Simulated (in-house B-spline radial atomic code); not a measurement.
Radial electron density of Rn, [Xe] 4f14 5d10 6s2 6p6. Level of theory: Dirac-Hartree-Fock, average of configuration, Fermi nucleus of rms radius 5.6915 fm, inside a hard spherical wall at 6.4 bohr; calculated with a radial B-spline atomic code at the basis-set limit.

Columns: r (bohr), 4πr²n(r) (electrons per bohr), bar.

```
0.000359    3.551 #
0.000447    4.966 #
0.000555    6.873 ##
 0.00069     9.47 ###
0.000858    12.96 ####
 0.00107    17.67 #####
 0.00132    23.51 ######
 0.00165    31.49 #########
 0.00205    41.25 ###########
 0.00254    52.96 ##############
 0.00316    66.91 ##################
 0.00393    82.35 ######################
 0.00489    98.23 ###########################
 0.00607    112.6 ###############################
 0.00755    123.5 #################################
 0.00938    128.7 ###################################
  0.0117    127.2 ##################################
  0.0145    120.8 #################################
   0.018    114.5 ###############################
  0.0224    115.1 ###############################
  0.0278    127.2 ##################################
  0.0346    147.5 ########################################
   0.043    162.4 ############################################
  0.0535    159.2 ###########################################
  0.0664    141.1 ######################################
  0.0826    130.3 ###################################
   0.103    142.6 #######################################
   0.128    156.3 ##########################################
   0.159    138.5 ######################################
   0.197    102.6 ############################
   0.245    92.38 #########################
   0.305    106.9 #############################
   0.379    99.59 ###########################
   0.471    65.31 ##################
   0.585    39.22 ###########
   0.727    31.47 #########
   0.904    25.99 #######
    1.12    17.07 #####
     1.4    9.798 ###
    1.74    6.555 ##
    2.16    4.719 #
    2.68    2.919 #
    3.33    1.381 
    4.14   0.4651 
    5.15  0.08794 
    6.34 0.000159
```

On this grid the curve has 4 maxima, near 0.00938, 0.043, 0.128, 0.305 bohr.

The 6p1/2 radial function P(r) = rR(r), positive near the nucleus, with its small component Q(r) (sign convention: Q ≈ (P' + κP/r)/2c):

```json
{"r (bohr)": "0.000233", "P": "0.001338", "Q": "0.003971"}
{"r (bohr)": "0.000359", "P": "0.002057", "Q": "0.00556"}
{"r (bohr)": "0.000555", "P": "0.003103", "Q": "0.007739"}
{"r (bohr)": "0.000858", "P": "0.004683", "Q": "0.01068"}
{"r (bohr)": "0.00132", "P": "0.007132", "Q": "0.01451"}
{"r (bohr)": "0.00205", "P": "0.0112", "Q": "0.0195"}
{"r (bohr)": "0.00316", "P": "0.01786", "Q": "0.02538"}
{"r (bohr)": "0.00489", "P": "0.02907", "Q": "0.03174"}
{"r (bohr)": "0.00755", "P": "0.04714", "Q": "0.037"}
{"r (bohr)": "0.0117", "P": "0.07413", "Q": "0.03831"}
{"r (bohr)": "0.018", "P": "0.1056", "Q": "0.03171"}
{"r (bohr)": "0.0278", "P": "0.1231", "Q": "0.01447"}
{"r (bohr)": "0.043", "P": "0.08365", "Q": "-0.008896"}
{"r (bohr)": "0.0664", "P": "-0.04414", "Q": "-0.02193"}
{"r (bohr)": "0.103", "P": "-0.1692", "Q": "-0.009208"}
{"r (bohr)": "0.159", "P": "-0.05473", "Q": "0.01278"}
{"r (bohr)": "0.245", "P": "0.2227", "Q": "0.008918"}
{"r (bohr)": "0.379", "P": "0.08039", "Q": "-0.008869"}
{"r (bohr)": "0.585", "P": "-0.356", "Q": "-0.005424"}
{"r (bohr)": "0.904", "P": "-0.1197", "Q": "0.005523"}
{"r (bohr)": "1.4", "P": "0.5808", "Q": "0.004718"}
{"r (bohr)": "2.16", "P": "0.7409", "Q": "0.0005025"}
{"r (bohr)": "3.33", "P": "0.3901", "Q": "-0.0005788"}
{"r (bohr)": "5.15", "P": "0.0831", "Q": "-0.0002642"}
```

Time and hardware: the calculation behind this took 1.1 s (wall time) on one thread (processor not recorded).
